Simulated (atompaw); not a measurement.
## Building the PAW (atompaw) potential for sulfur (S) (PBE, scalar-relativistic).

S, PAW, made with atompaw 4.2.0.5 (PBE, scalar-relativistic). Core [Ne], reference 3s2 3p4. Waves: 3s (bound): rc 1.60 bohr; 3s channel at 3.2 Ry: rc 1.60 bohr; 3p (bound): rc 1.60 bohr; 3p channel at 0.2 Ry: rc 1.60 bohr; 3d channel at -0.1 Ry: rc 1.60 bohr; 3d channel at 1.4 Ry: rc 1.40 bohr. Local part: troulliermartins scheme with l = 3 at 0 Ry, radius 1.35 bohr. Core correction: smooth core density matched at 0.90 bohr. Augmentation charge: besselshape compensation charge, radius 1.15 bohr; PAW radius 1.60 bohr; waves and projectors: custom rrkj vanderbiltortho.

All-electron outer shells of the reference configuration (PBE, scalar-relativistic, ld1.x):

```
shell  level (eV)  outermost node (bohr)  outermost maximum (bohr)
   2s     -211.71                   0.13                      0.39
   2p     -156.51                      –                      0.33
   3s      -17.26                   0.60                      1.40
   3p       -7.01                   0.58                      1.61
```

Results:

* Cutoffs needed: 18 Ry and 30 Ry (the cutoffs (Ry, on a coarse ladder) from which the occupation-weighted sum of valence levels, in a spherical-Bessel basis at the reference potential, stays within 10 and 1 mRy of its value at 400 Ry)
* Ghost test: no extra level below or beside the all-electron valence levels (s, p, d, f tested) (spherical-Bessel basis up to 400 Ry, 20 bohr box)
* Lowest eigenvalue of the overlap operator: 0.14 (d channel)
* Overlap eigenvalues printed by atompaw (projector basis): 0.00129, 0.723, 4.98, 19.6, 293, 1.81e+03
* Share of each valence orbital outside the PAW sphere: 3s 50 %, 3p 66 %

Generation and tests took about 2.5 s on one core of a shared server CPU.
